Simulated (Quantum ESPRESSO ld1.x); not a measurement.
ld1.x (Quantum ESPRESSO 7.5) input

```
 &input
    zed=101.0,
    iswitch=1,
    rel=1,
    dft='PBE',
    config='[Rn] 5f13',
    dx=0.01,
    rmax=200,
    verbosity='high',
    prefix='ld1',
    max_out_wfc=37,
    file_charge='ld1.rho',
 /
```

Command: `OMP_NUM_THREADS=1 ld1.x < ld1.in > ld1.out`

It prints:

```
     Program LD1 v.7.5 starts

     --------------------------- All-electron run ----------------------------

     scalar relativistic calculation

     atomic number is101.00
     dft =PBE   lsd =0 sic =0 latt =0  beta=0.20 tr2=1.0E-14
     Exchange-correlation= PBE
                           (   1   4   3   4   0   0   0)
     mesh =1793 r(mesh) = 201.31674 a.u. xmin = -8.00 dx = 0.01000
     1 Ry =  13.60569312 eV, c = 137.03599908

     n l     nl                  e(Ry)          e(Ha)          e(eV)
     1 0     1S 1( 2.00)  -10782.818435548   -5391.409217774-146707.7186350
     2 0     2S 1( 2.00)   -2092.889482429   -1046.444741215 -28475.2120383
     2 1     2P 1( 6.00)   -1669.103909789    -834.551954895 -22709.3155870
     3 0     3S 1( 2.00)    -544.245492973    -272.122746487  -7404.8371610
     3 1     3P 1( 6.00)    -429.240560517    -214.620280259  -5840.1153423
     4 0     4S 1( 2.00)    -146.550100028     -73.275050014  -1993.9156881
     4 1     4P 1( 6.00)    -109.204387430     -54.602193715  -1485.8013831
     3 2     3D 1(10.00)    -344.734894157    -172.367447079  -4690.3571787
     5 0     5S 1( 2.00)     -34.557151354     -17.278575677   -470.1739965
     5 1     5P 1( 6.00)     -22.568509750     -11.284254875   -307.0602179
     4 2     4D 1(10.00)     -76.998634624     -38.499317312  -1047.6197936
     6 0     6S 1( 2.00)      -5.663161901      -2.831580950    -77.0512429
     5 2     5D 1(10.00)     -11.496059409      -5.748029705   -156.4118564
     4 3     4F 1(14.00)     -44.637435020     -22.318717510   -607.3232427
     6 1     6P 1( 6.00)      -2.954775597      -1.477387799    -40.2017700
     5 3     5F 1(13.00)      -1.493540440      -0.746770220    -20.3206529

     final scf error:  8.7E-15 reached in  31 iterations

     Etot =  -71306.581346 Ry,  -35653.290673 Ha, -970175.463437 eV

     Ekin =   88186.048882 Ry,   44093.024441 Ha, 1199832.318821 eV
     Encl = -184435.424395 Ry,  -92217.712198 Ha,-2509371.785333 eV
     Eh   =   26065.177222 Ry,   13032.588611 Ha,  354634.802478 eV
     Exc  =   -1122.383054 Ry,    -561.191527 Ha,  -15270.799402 eV

     normalization and overlap integrals

     s(1S/1S) =  1.000000  <r> =   0.0118  <r2> =    0.0002  r(max) =   0.0068
     s(1S/2S) = -0.069133
     s(1S/3S) = -0.029917
     s(1S/4S) = -0.015381
     s(1S/5S) = -0.008035
     s(1S/6S) = -0.003568
     s(2S/2S) =  1.000000  <r> =   0.0494  <r2> =    0.0029  r(max) =   0.0414
     s(2S/3S) = -0.020135
     s(2S/4S) = -0.009827
     s(2S/5S) = -0.005068
     s(2S/6S) = -0.002243
     s(2P/2P) =  1.000000  <r> =   0.0475  <r2> =    0.0028  r(max) =   0.0367
     s(2P/3P) = -0.014622
     s(2P/4P) = -0.006839
     s(2P/5P) = -0.003387
     s(2P/6P) = -0.001277
     s(3S/3S) =  1.000000  <r> =   0.1278  <r2> =    0.0188  r(max) =   0.1182
     s(3S/4S) = -0.007380
     s(3S/5S) = -0.003644
     s(3S/6S) = -0.001597
     s(3P/3P) =  1.000000  <r> =   0.1346  <r2> =    0.0211  r(max) =   0.1243
     s(3P/4P) = -0.005907
     s(3P/5P) = -0.002800
     s(3P/6P) = -0.001047
     s(4S/4S) =  1.000000  <r> =   0.2743  <r2> =    0.0849  r(max) =   0.2631
     s(4S/5S) = -0.002726
     s(4S/6S) = -0.001159
     s(4P/4P) =  1.000000  <r> =   0.3003  <r2> =    0.1023  r(max) =   0.2850
     s(4P/5P) = -0.002154
     s(4P/6P) = -0.000784
     s(3D/3D) =  1.000000  <r> =   0.1231  <r2> =    0.0177  r(max) =   0.1018
     s(3D/4D) = -0.004333
     s(3D/5D) = -0.001839
     s(5S/5S) =  1.000000  <r> =   0.5552  <r2> =    0.3446  r(max) =   0.5299
     s(5S/6S) = -0.000806
     s(5P/5P) =  1.000000  <r> =   0.6321  <r2> =    0.4485  r(max) =   0.5974
     s(5P/6P) = -0.000536
     s(4D/4D) =  1.000000  <r> =   0.3102  <r2> =    0.1105  r(max) =   0.2879
     s(4D/5D) = -0.001595
     s(6S/6S) =  1.000000  <r> =   1.2263  <r2> =    1.6823  r(max) =   1.1106
     s(5D/5D) =  1.000000  <r> =   0.7295  <r2> =    0.6045  r(max) =   0.6669
     s(4F/4F) =  1.000000  <r> =   0.2995  <r2> =    0.1041  r(max) =   0.2453
     s(4F/5F) = -0.000852
     s(6P/6P) =  1.000000  <r> =   1.5732  <r2> =    2.7929  r(max) =   1.3701
     s(5F/5F) =  1.000000  <r> =   1.0769  <r2> =    1.4345  r(max) =   0.8064

     ------------------------ End of All-electron run ------------------------
```

Run on one thread of a shared host, so times are rough (Intel(R) Xeon(R) Processor @ 2.60GHz): 0.68 s of CPU time, 0.71 s wall, 31 iterations on 1793 mesh points.
